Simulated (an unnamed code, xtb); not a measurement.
**Relative energy of two structures of C2H6BeGe**

Structure X is a singlet given by its coordinates and structure Y is `[BeH][CH2][Ge][CH3]`, a singlet. Both are isolated molecules in the gas phase, relaxed with BLYP-D3(BJ)/def2-SVP; the shapes shown needn't be the lowest conformers.

X (Å):

```yaml
atoms:
  - { symbol: C, position_ang: [-0.8421, 0.3698, -0.4143] }
  - { symbol: C, position_ang: [-0.5984, -0.9482, -1.0915] }
  - { symbol: Be, position_ang: [0.3259, 1.1835, 0.7907] }
  - { symbol: Ge, position_ang: [1.3120, -0.3161, -0.6321] }
  - { symbol: H, position_ang: [0.2894, 2.0696, 1.7889] }
  - { symbol: H, position_ang: [-1.2261, 1.1899, -1.0477] }
  - { symbol: H, position_ang: [-1.4291, 0.2930, 0.5349] }
  - { symbol: H, position_ang: [-0.9034, -1.8441, -0.5283] }
  - { symbol: H, position_ang: [-0.8404, -1.0100, -2.1632] }
  - { symbol: H, position_ang: [1.5133, 0.6082, -1.9274] }
```

Close contacts (Å): C1–C2 1.50, C1–Be3 1.87, C2–Ge4 2.06, Be3–Ge4 2.29, C1–H6 1.11, C1–H7 1.12, C2–H8 1.10, C2–H9 1.10, Be3–H5 1.34, Ge4–H10 1.60.

Y (Å):

```xyz
10

C     0.8616    0.5298   -1.8623
C    -0.0449    1.9196    0.6719
Be    1.3864    1.6981    1.5037
Ge    0.1894    2.3684   -1.2810
H     0.6829    0.3466   -2.9408
H     1.9676    0.5370   -1.7160
H     0.4512   -0.3128   -1.2683
H     2.5550    1.5143    2.1197
H    -0.6680    2.6991    1.1629
H    -0.5603    0.9305    0.7405
```

Which of the two would you expect CCSD(T)/def2-TZVP electronic energies to favour?

Structure Y; the calculation gives E(Y) − E(X) = −5.4 kcal/mol.

How the difference moves with the method:

| level | geometry | E(Y) − E(X) (kcal/mol) | departure from the last row (kcal/mol) | job, with rough time for the two |
| --- | --- | --- | --- | --- |
| BLYP-D3(BJ)/def2-SVP | BLYP-D3(BJ)/def2-SVP | −6.3 | −0.9 | optimisation, 35 s |
| HF/def2-TZVP | BLYP-D3(BJ)/def2-SVP | −17.1 | −11.7 | part of the CCSD(T) run |
| MP2/def2-TZVP | BLYP-D3(BJ)/def2-SVP | −3.4 | +2.0 | part of the CCSD(T) run |
| CCSD(T)/def2-TZVP | BLYP-D3(BJ)/def2-SVP | −5.4 |  | single point, 2.4 min |

The levels shown agree on the order. The largest departure from CCSD(T)/def2-TZVP is that of HF/def2-TZVP, 11.7 kcal/mol. Levels run at GFN2-xTB geometries aren't shown.

With harmonic frequencies from BLYP-D3(BJ)/def2-SVP (ideal gas, rigid rotor, one conformer each, 298.15 K, 1 atm): the zero-point term adds −0.2 kcal/mol; ΔH is −4.9 and ΔG −7.1 kcal/mol.

The correlated steps freeze 11 core orbitals; the filled d shell of Ge is correlated; the last core shell of Be is correlated, in a basis made for valence electrons. Run with the unnamed code; the last row on 2 threads of Arm Neoverse V1 on a shared host.
